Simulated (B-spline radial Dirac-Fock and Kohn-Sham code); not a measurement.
**Binding energies of Ac²⁹⁺**

System: Ac²⁹⁺ in the configuration [Kr] 4d10 4f14; nuclear rms radius 5.6697 fm (A = 227).

The computed values come from an atomic code on a B-spline grid: multi-electron Dirac-Fock with separately optimised hole states, Breit and Lamb-shift corrections added in first order. No correlation. Energies are counted from the vacuum level.

All terms are in eV, carry their sign (relaxation lowers the binding energy) and add up to the binding energy; ⟨r⟩ is the mean radius of the orbital in the initial state.

| subshell | −ε (Koopmans) | relaxation | Gaunt | retardation | self-energy | vacuum polarisation | binding energy | ⟨r⟩ (bohr) |
| --- | --- | --- | --- | --- | --- | --- | --- | --- |
| K | 108353.7 | -85.33 | -472.01 | 45.11 | -298.90 | 71.20 | 107613.7 | 0.014 |
| L1 | 20828.1 | -45.77 | -56.61 | 4.33 | -47.87 | 10.92 | 20693.1 | 0.059 |
| L2 | 20067.0 | -51.11 | -95.85 | 9.43 | -3.51 | 1.13 | 19927.0 | 0.048 |
| L3 | 16809.7 | -45.87 | -61.90 | 14.44 | -4.38 | -0.32 | 16711.6 | 0.058 |
| M1 | 5863.1 | -20.79 | -11.43 | 0.89 | -11.32 | 2.55 | 5823.0 | 0.154 |
| M2 | 5519.4 | -22.17 | -19.26 | 1.62 | -1.16 | 0.30 | 5478.7 | 0.145 |
| M3 | 4765.2 | -19.43 | -12.11 | 2.96 | -1.21 | -0.09 | 4735.3 | 0.163 |
| M4 | 4219.8 | -22.69 | -8.95 | 0.92 | 0.65 | -0.10 | 4189.7 | 0.141 |
| M5 | 4065.2 | -21.76 | -6.41 | 1.00 | 0.26 | -0.09 | 4038.1 | 0.146 |
| N1 | 2067.2 | -4.68 | -3.00 | 0.27 | -3.06 | 0.69 | 2057.4 | 0.335 |
| N2 | 1912.8 | -4.81 | -4.87 | 0.43 | -0.31 | 0.08 | 1903.4 | 0.334 |
| N3 | 1713.3 | -3.74 | -2.94 | 0.78 | -0.32 | -0.02 | 1707.1 | 0.366 |
| N4 | 1464.6 | -4.00 | -1.87 | 0.20 | 0.15 | -0.02 | 1459.1 | 0.362 |
| N5 | 1426.7 | -3.67 | -1.26 | 0.23 | 0.05 | -0.02 | 1422.1 | 0.372 |
| N6 | 1100.8 | -4.32 | -0.41 | 0.01 | 0.12 | -0.01 | 1096.2 | 0.358 |
| N7 | 1091.2 | -4.13 | -0.13 | 0.01 | 0.08 | -0.01 | 1087.0 | 0.363 |

For the deepest level, K (1s), the Breit terms make up -0.397 % of the binding energy, QED -0.212 % and orbital relaxation -0.079 %.

Spin-orbit splittings: 2p 3215.4 eV, 3p 743.4 eV, 3d 151.5 eV, 4p 196.3 eV, 4d 36.99 eV, 4f 9.21 eV.

Going to the tabulated ground configuration of the next ion removes an electron from N7 (4f7/2), computed at 1087.0 eV. NIST lists 1030 ± 50 eV as the ionisation energy of this species (theoretical), -56.99 eV from the computed value.
